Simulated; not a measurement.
`CC(C)[NH][InH][Cl]` + GeH₄ → `[Cl][InH][GeH3]` + `CC(C)N`  (formal exchange of groups at the In–N bond)

Computed with an electronic-structure code on PBE0-D4/def2-TZVP structures; ΔE is electronic, products minus reactants. CBS: MP2 limit from def2 TZ/QZ plus the TZ coupled-cluster correction, frozen cores. DFT in def2-TZVPP. B3LYP here is the variant with VWN-RPA as its local correlation; programs differ in this. def2 core potentials past Kr. For Ge, In outer-core shells are correlated without core-valence functions, which leaves a few kJ/mol of doubt a bond. Scalar relativity is left out up to krypton. One conformer a species, not always the lowest.

`CC(C)[NH][InH][Cl]`:

```xyz
15

C     1.422    0.237    0.361
C     0.325    0.230   -0.684
C     0.309   -1.088   -1.448
N    -0.959    0.507   -0.076
In   -1.482    0.634    1.841
Cl   -3.816    0.868    1.865
H     1.460    1.193    0.891
H     2.399    0.070   -0.097
H     1.261   -0.561    1.095
H     0.555    1.030   -1.405
H    -0.487   -1.094   -2.197
H     0.133   -1.921   -0.761
H     1.258   -1.257   -1.965
H    -1.724    0.493   -0.734
H    -0.655    0.661    3.314
```

GeH₄:

Cartesian coordinates in Å:
```
Ge 0.000 0.000 0.000
H -0.143 0.948 1.198
H -1.344 -0.688 -0.271
H 1.063 -1.061 0.312
H 0.424 0.801 -1.238
```

`[Cl][InH][GeH3]`:

Z-matrix (Å, degrees):
```
Ge
In 1 2.590
H 1 1.538 2 112.0
H 1 1.537 2 109.3 3 120.6
H 1 1.537 2 109.3 3 -120.6
Cl 2 2.353 1 111.2 3 179.8
H 2 1.715 1 137.2 3 -0.2
```

`CC(C)N`:

Z-matrix (Å, degrees):
```
C
C 1 1.517
H 1 1.094 2 111.2
H 1 1.093 2 110.1 3 119.6
H 1 1.092 2 111.0 3 -119.9
C 2 1.517 1 111.4 3 179.9
N 2 1.458 1 108.8 3 -60.1
H 2 1.104 1 107.8 3 61.7
H 6 1.094 2 111.2 1 -179.8
H 6 1.092 2 111.0 1 -59.9
H 6 1.093 2 110.1 1 60.5
H 7 1.013 2 110.6 1 60.0
H 7 1.013 2 110.6 1 178.4
```

CCSD(T)/CBS gives -32.4 kJ/mol.

(1) Another level gave -41.2 kJ/mol. Which?
A. B3LYP-D4/def2-TZVPP
B. PBE0/def2-TZVPP
C. PBE0-D4/def2-TZVPP
D. CCSD/def2-TZVPP

Largest T1 diagnostic among the species: 0.014.

Results:

(1) A. B3LYP-D4 -41.2, PBE0-D4 -46.9, PBE0 -51.5, CCSD/def2-TZVPP -35.8 kJ/mol.

The D4 term adds +8.1 kJ/mol with B3LYP and +4.6 kJ/mol with PBE0; it sums over pairs of atoms, weighted by their polarisabilities, and B3LYP, whose exchange is more repulsive, gets the larger term. In def2-TZVPP, CCSD(T) changes the Hartree–Fock value by +17.9 kJ/mol (the triples alone add +4.5 kJ/mol) and MP2 changes it by +20.5 kJ/mol.

CCSD(T)/CBS has its own doubt, a few kJ/mol and more with outer-core shells, so smaller differences from it don't rank the levels.

Wall times of runs on species here (5 to 15 atoms): PBE0-D4/def2-TZVPP single point (4 runs), 0.7 to 12 s each on 2 to 4 threads, plus one NVIDIA H100 GPU for one of the runs; B3LYP-D4/def2-TZVPP single point (4 runs), 0.95 to 10 s each on 2 to 4 threads, plus one NVIDIA H100 GPU for one of the runs; CCSD(T)/def2-TZVPP single point (4 runs), 2.8 s to 1.7 min each on 2 to 4 threads, plus one NVIDIA H100 GPU for 2 of the runs; PBE0-D4/def2-TZVP relaxation (4 runs), 2.5 to 93 s each on 2 to 4 threads, plus one NVIDIA H100 GPU for one of the runs; PBE0-D4/def2-TZVP vibrational analysis (3 runs), 17 s to 2.5 min each on 2 to 4 threads. They ran on AMD EPYC 7R13 or Arm Neoverse V2 (where recorded). Some hosts and some GPUs were shared with other jobs. The program was a development build.
